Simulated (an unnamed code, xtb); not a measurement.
PBE against PBE0 for [C4H11Ge]+, multiplicity 1. Each level is taken at its own relaxed geometries (xtb for GFN2-xTB; the unnamed code for the rest; where no basis is named, def2-TZVP; DFT functionals carry a dispersion term only where D3 is named).

The structure compared is the lowest at PBE0 among those that both levels reach and that pass the checks made (modes over 15 cm⁻¹, clear bonding, no singlet with degenerate open orbitals and, where defined, T1 under 0.022 for singlets or 0.03 for open shells and <S²> within 0.1 of the pure value). Its geometry at PBE0:

```xyz
16

C     -1.0410     1.3899     0.0791
C     -0.6077    -0.0102    -0.0843
C     -1.1122    -1.0083     0.8771
C      0.2366    -0.3822    -1.1268
Ge     2.0973    -0.1097    -0.1442
H     -2.1178     1.4215    -0.1382
H     -0.5376     2.0810    -0.5946
H     -0.9436     1.7220     1.1160
H     -0.6565    -1.9900     0.7619
H     -2.1922    -1.1083     0.7003
H     -1.0171    -0.6571     1.9079
H      0.2970    -1.4404    -1.3766
H      0.3487     0.3105    -1.9595
H      2.0823    -1.0658     1.0439
H      3.0090    -0.5202    -1.2948
H      2.1541     1.3670     0.2327
```
Charge +1, spin multiplicity 1.

```csv
quantity,GFN2-xTB,PBE,PBE0,PBE − PBE0
CC[C+](C)[GeH3] (C1) above C[C+](C)[CH2][GeH3] (Cs) (kcal/mol),24.1,25.6,26.2,-0.6
shortest C–C bond (Å),1.397,1.403,1.392,+0.011
longest C–C bond (Å),1.468,1.481,1.475,+0.006
mean C–Ge bond (Å),2.123,2.140,2.122,+0.018
mean C–H bond (Å),1.090,1.100,1.092,+0.008
mean Ge–H bond (Å),1.494,1.535,1.525,+0.010
highest mode (cm⁻¹),3046,3114,3202,-88
harmonic zero-point energy (kcal/mol),79.86,80.54,83.11,-2.57
```

Energy differences are electronic, without zero-point terms. The ab initio and DFT runs are restricted. Only some starts were tried; other isomers or loose complexes may lie lower. Modes are matched by rank, not by symmetry. 

PBE0 is itself an approximate functional, so these are differences between two approximations. Differences are taken before rounding.
Bonds are judged by distance (1.2 times the sum of covalent radii, 1.32 for bridging hydrogen, 1.5 where pieces are held stiffly; atoms across a flat four-ring of two O, N, S or halogen bridges, and doubly bridged s-block atoms, are not joined).
